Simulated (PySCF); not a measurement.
C7H2F4N2O2. Atoms are numbered in the order given.

```xyz
17

F     -1.8435    -4.1281     0.0000
C     -0.6888    -3.5190     0.0000
C      0.5936    -3.9937     0.0000
C      1.4118    -2.8211     0.0000
C      0.5570    -1.7458     0.0000
C      0.7987    -0.3306     0.0000
N      1.9504     0.2841     0.0000
N      1.6700     1.6345     0.0000
C      0.3842     1.7392     0.0000
C     -0.4620     2.9821     0.0000
F     -1.2529     3.0131     1.0816
F     -1.2529     3.0131    -1.0816
F      0.3063     4.0651     0.0000
O     -0.2454     0.5389     0.0000
O     -0.7447    -2.1848     0.0000
H      0.9009    -5.0352     0.0000
H      2.4974    -2.7634     0.0000
```

Coordinates come from a B3LYP-D3(BJ)/def2-SVP optimisation. This is a generated structure with no PubChem entry under its InChIKey; it may be hypothetical. The values are those of a single conformer.

These are PySCF with PBE/def2-SVP values and carry that method's errors.

Atomic charges (e):

```json
[
 {"atom": "F1", "Mulliken": "-0.09", "meta-Löwdin": "-0.18"},
 {"atom": "C2", "Mulliken": "0.33", "meta-Löwdin": "0.41"},
 {"atom": "C3", "Mulliken": "-0.11", "meta-Löwdin": "-0.20"},
 {"atom": "C4", "Mulliken": "0.00", "meta-Löwdin": "-0.12"},
 {"atom": "C5", "Mulliken": "0.07", "meta-Löwdin": "0.12"},
 {"atom": "C6", "Mulliken": "0.12", "meta-Löwdin": "0.25"},
 {"atom": "N7", "Mulliken": "-0.10", "meta-Löwdin": "-0.19"},
 {"atom": "N8", "Mulliken": "-0.07", "meta-Löwdin": "-0.15"},
 {"atom": "C9", "Mulliken": "-0.02", "meta-Löwdin": "0.20"},
 {"atom": "C10", "Mulliken": "0.48", "meta-Löwdin": "0.70"},
 {"atom": "F11", "Mulliken": "-0.12", "meta-Löwdin": "-0.23"},
 {"atom": "F12", "Mulliken": "-0.12", "meta-Löwdin": "-0.23"},
 {"atom": "F13", "Mulliken": "-0.10", "meta-Löwdin": "-0.22"},
 {"atom": "O14", "Mulliken": "-0.16", "meta-Löwdin": "-0.22"},
 {"atom": "O15", "Mulliken": "-0.15", "meta-Löwdin": "-0.21"},
 {"atom": "H16", "Mulliken": "0.02", "meta-Löwdin": "0.14"},
 {"atom": "H17", "Mulliken": "0.02", "meta-Löwdin": "0.14"}
]
```

Computed Mayer and Wiberg (Löwdin basis) orders of the bonds:
```json
[
 {"bond": "F1–C2", "Mayer": "1.23", "Wiberg": "1.41"},
 {"bond": "C2–C3", "Mayer": "1.44", "Wiberg": "1.56"},
 {"bond": "C3–C4", "Mayer": "1.18", "Wiberg": "1.31"},
 {"bond": "C4–C5", "Mayer": "1.52", "Wiberg": "1.53"},
 {"bond": "C5–C6", "Mayer": "1.07", "Wiberg": "1.17"},
 {"bond": "C6–N7", "Mayer": "1.71", "Wiberg": "1.77"},
 {"bond": "N7–N8", "Mayer": "1.17", "Wiberg": "1.36"},
 {"bond": "N8–C9", "Mayer": "1.73", "Wiberg": "1.87"},
 {"bond": "C9–C10", "Mayer": "0.91", "Wiberg": "1.01"},
 {"bond": "C10–F11", "Mayer": "1.20", "Wiberg": "1.34"},
 {"bond": "C10–F12", "Mayer": "1.20", "Wiberg": "1.34"},
 {"bond": "C10–F13", "Mayer": "1.22", "Wiberg": "1.37"},
 {"bond": "C6–O14", "Mayer": "1.17", "Wiberg": "1.28"},
 {"bond": "C9–O14", "Mayer": "1.12", "Wiberg": "1.29"},
 {"bond": "C2–O15", "Mayer": "1.17", "Wiberg": "1.35"},
 {"bond": "C5–O15", "Mayer": "1.11", "Wiberg": "1.22"},
 {"bond": "C3–H16", "Mayer": "1.00", "Wiberg": "0.94"},
 {"bond": "C4–H17", "Mayer": "1.01", "Wiberg": "0.93"}
]
```
